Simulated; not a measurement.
Polarisabilities and homonuclear dispersion coefficients (atomic units). Calculated with a radial shooting solver on a logarithmic mesh with Libxc functionals: non-relativistic Kohn-Sham, exchange-only LDA, spin-polarised, spherical densities, point nucleus; open shells are filled with parallel spins first (spin-orbit coupling, left out, can overturn this in heavy ions). Response by self-consistent Sternheimer equations with the Hartree and adiabatic exchange-only LDA kernel. For heavy and open-shell atoms this level of theory can miss by tens of per cent. "Uncoupled" leaves out the induced potential. Quadrupole and octupole values are given only where no p, d or f shell is open.

| species | configuration | alpha1 (bohr^3) | alpha1, uncoupled | C6 | recommended alpha1 |
|---|---|---|---|---|---|
| Mg3+ | [He] 2s2 2p5 | 0.3678 | 0.4348 | 0.3433 | - |
| Fe | [Ar] 3d6 4s2 | 66.69 | 121.7 | 601.8 | 62 +/- 4 |
| Zr+ | [Kr] 4d2 5s1 | 60.09 | 93.78 | 514.5 | - |
| S | [Ne] 3s2 3p4 | 23.24 | 34.91 | 163.1 | 19.4 +/- 0.1 |
| Ni+ | [Ar] 3d9 | 9.820 | 13.51 | 34.49 | - |
| Kr+ | [Ar] 3d10 4s2 4p5 | 11.41 | 18.01 | 71.41 | - |
| O | [He] 2s2 2p4 | 6.689 | 7.984 | 20.45 | 5.3 +/- 0.2 |
| Sn+ | [Kr] 4d10 5s2 5p1 | 29.61 | 51.91 | 233.8 | - |

Recommended values: Schwerdtfeger and Nagle, table of static dipole polarisabilities (2023 update), measured or computed.

Beside tabulated values, note that relativity, absent from the non-relativistic runs, is large for the heavy elements.

Run times: 8 timed runs behind this took 0.58 to 2.9 s of wall time each (median 1.5 s), on one thread (processor not recorded).
